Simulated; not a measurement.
The numbers below are computed, except where a source is named.
All-electron atom: At XII in [Kr] 4d10 4f14 5s1 5p6 5d7 (not the ground configuration). Code: a radial shooting solver on a logarithmic mesh with Libxc functionals. Model: scalar-relativistic Kohn-Sham, LDA (Slater exchange, Perdew-Wang correlation), spin-polarised, spherical densities, finite nucleus; open shells are filled with parallel spins first (spin-orbit coupling, left out, can overturn this in heavy ions); Fermi nuclear charge, rms radius 5.5391 fm.

X-ray form factor f0, the Fourier transform of the density (f0(0) = 74):

sin(theta)/lambda (1/angstrom),f0 (electrons)
0.05,73.631
0.1,72.550
0.15,70.829
0.2,68.578
0.25,65.929
0.3,63.024
0.4,56.952
0.5,51.167
0.6,46.067
0.8,37.992
1,31.850
1.25,25.761
1.5,21.168
2,15.830

Time and hardware: the calculation behind this needed 0.21 s of wall time on one thread (processor not recorded).
